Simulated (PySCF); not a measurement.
Gas-phase reaction: 6 CHF + C₂F₆ ⇌ 3 C₂HF₃ + CH₃CF₃

Method: PySCF energies plus ideal-gas RRHO corrections (1 bar). † marks an energy on the PBE0/def2-TZVP geometry and frequencies; other levels use their own. CCSD(T) freezes the core. 6-31G* has spherical d functions here. All species are closed-shell singlets. B3LYP is the form with VWN-RPA correlation. CHF: computed as isolated molecules; such fragments, hydroxides, amides, oligomers or adducts are transient or little studied in the gas. CCSD(T) isn't extrapolated to the basis-set limit. The harmonic model lacks anharmonicity and excited electronic states, which grow with temperature; levels with a mode under 35 cm⁻¹ are left out. Internal rotation in C₂F₆, CH₃CF₃ is treated as a harmonic vibration of one conformer, which makes the entropy rough.

ΔH° and ΔS° at 298 K: B3LYP/6-31G* -1826 kJ, -511 J/K; BLYP/def2-TZVP† -1756 kJ, -510 J/K; CCSD(T)/def2-SVP† -1765 kJ, -510 J/K; HF/6-31G* -1570 kJ, -514 J/K; HF/def2-TZVP† -1556 kJ, -510 J/K.

Task: With the heat capacities included, give log10 K (1 bar) at 500, 600, 1200, 1400, 1800 K from B3LYP/6-31G*, BLYP/def2-TZVP†, CCSD(T)/def2-SVP†, HF/6-31G*, HF/def2-TZVP†.

Result: 
| T (K) | B3LYP/6-31G* | BLYP/def2-TZVP† | CCSD(T)/def2-SVP† | HF/6-31G* | HF/def2-TZVP† |
|---|---|---|---|---|---|
| 500 | 164.0 | 156.7 | 157.6 | 137.0 | 135.9 |
| 600 | 132.1 | 126.1 | 126.9 | 109.6 | 108.7 |
| 1200 | 52.8 | 49.8 | 50.2 | 41.3 | 41.1 |
| 1400 | 41.6 | 39.0 | 39.4 | 31.6 | 31.6 |
| 1800 | 26.6 | 24.7 | 25.0 | 18.8 | 18.9 |
